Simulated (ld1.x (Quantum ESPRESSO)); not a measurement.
# caesium (Cs): PAW pseudisation with LDA (PZ), scalar-relativistic reference atom.

```
Element                 : caesium (Cs)
Generator               : ld1.x (Quantum ESPRESSO) 7.5
Type                    : PAW
Functional              : LDA (PZ)
Relativity              : scalar-relativistic
Frozen core             : [Kr] 4d10 5s2
Valence charge          : 7
Reference configuration : 5p6 5d0 6s1 6p0
Partial waves           : 6s (bound): rcut 2.80, rcutus 3.65 bohr; 6s channel at 1 Ry: rcut 2.80, rcutus 3.65 bohr; 5p (bound): rcut 3.40, rcutus 3.75 bohr; 6p (bound, empty): rcut 3.40, rcutus 3.75 bohr; 5d (bound, empty): rcut 3.65, rcutus 4.45 bohr; 5d channel at 1 Ry: rcut 3.65, rcutus 4.45 bohr
Local potential         : all-electron potential smoothed inside 3.00 bohr (lloc = -1)
Core correction         : Bessel-smoothed model core, default radius (core density twice the valence density)
Augmentation charge     : GAUSS, radius 2.05 bohr
```

Problem. Does the generator finish with these settings?

Solution. No. ld1.x (Quantum ESPRESSO) 7.5 stopped with "run_pseudo: Errors in PS-KS equation": the pseudo-atom solver did not find the valence states with the expected number of nodes, which is the usual sign of a ghost state. Before that it printed "Warning: n=1, l=0 expected 0 nodes, found 1".

The calculation behind this lasted 0.82 s of wall time on one thread (processor not recorded).
